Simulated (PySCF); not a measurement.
Geometries of 3 isomers of C5H10Si, from PBE0-D3(BJ)/def2-SVP geometry optimisation, gas phase (PySCF 2.14.0). One conformer each, no zero-point energy, no frequencies.

Question: Which is lowest in electronic energy at this level?
A.
```xyz
16
angstrom
C      2.412    0.290   -0.255
C      1.129   -0.051   -0.374
C      0.009    0.490    0.459
C     -1.130    1.096   -0.429
Si    -2.067   -0.539   -0.220
C     -0.785   -0.656    1.172
H      2.740    1.020    0.492
H      3.182   -0.145   -0.897
H      0.846   -0.788   -1.138
H      0.426    1.222    1.171
H     -0.817    1.466   -1.415
H     -1.641    1.916    0.100
H     -1.865   -1.515   -1.336
H     -3.524   -0.516    0.121
H     -1.207   -0.302    2.126
H     -0.219   -1.577    1.367
```
B.
```xyz
16
angstrom
Si    -0.002   -0.001   -0.053
C      0.007   -0.014    1.797
C      0.009   -0.026    3.015
H      0.007   -0.037    4.090
C      1.778    0.000   -0.649
H      1.818   -0.041   -1.750
H      2.322   -0.872   -0.254
H      2.306    0.908   -0.321
C     -0.892    1.550   -0.623
H     -0.888    1.618   -1.723
H     -0.401    2.450   -0.223
H     -1.939    1.555   -0.283
C     -0.899   -1.540   -0.646
H     -1.928   -1.570   -0.255
H     -0.382   -2.452   -0.310
H     -0.951   -1.560   -1.746
```
C.
```xyz
16
angstrom
C      2.355    1.461    0.670
C      1.248    0.971    1.239
Si     0.494   -0.684    0.790
C     -1.197   -0.443   -0.001
C     -2.282   -0.991    0.564
C     -1.272    0.384   -1.252
H      2.911    0.899   -0.090
H      2.763    2.443    0.935
H      0.739    1.587    1.994
H      1.429   -1.349   -0.174
H      0.330   -1.543    2.003
H     -3.282   -0.860    0.131
H     -2.220   -1.593    1.476
H     -0.674   -0.067   -2.062
H     -0.855    1.392   -1.086
H     -2.307    0.493   -1.611
```

Answer: B. That is `C[Si](C)(C#C)C` (Si(CCH)Me3), 10.5 kcal/mol below the next.

```json
{"SMILES": "C#C[Si](C)(C)C", "atoms numbered as above": "–", "E (Eh)": "-485.42907", "relative (kcal/mol)": "0.0", "relative (kJ/mol)": "0.0", "dipole (D)": "0.45"}
{"SMILES": "C=CC1C[SiH2]C1", "atoms numbered as above": "[CH2:1]=[CH:2][CH:3]1[CH2:4][SiH2:5][CH2:6]1", "E (Eh)": "-485.41229", "relative (kcal/mol)": "10.5", "relative (kJ/mol)": "44.0", "dipole (D)": "0.45"}
{"SMILES": "C=C[SiH2]C(=C)C", "atoms numbered as above": "[CH2:1]=[CH:2][SiH2:3][C:4](=[CH2:5])[CH3:6]", "E (Eh)": "-485.40811", "relative (kcal/mol)": "13.2", "relative (kJ/mol)": "55.0", "dipole (D)": "0.85"}
```

Run times: 3 timed runs behind this (PBE0-D3(BJ)/def2-SVP geometry optimisation; inputs of 16 atoms) took 43 s to 2.1 min of wall time each, on one thread of Intel Xeon at 2.5 GHz (where recorded). Some hosts were shared, so the times are rough.
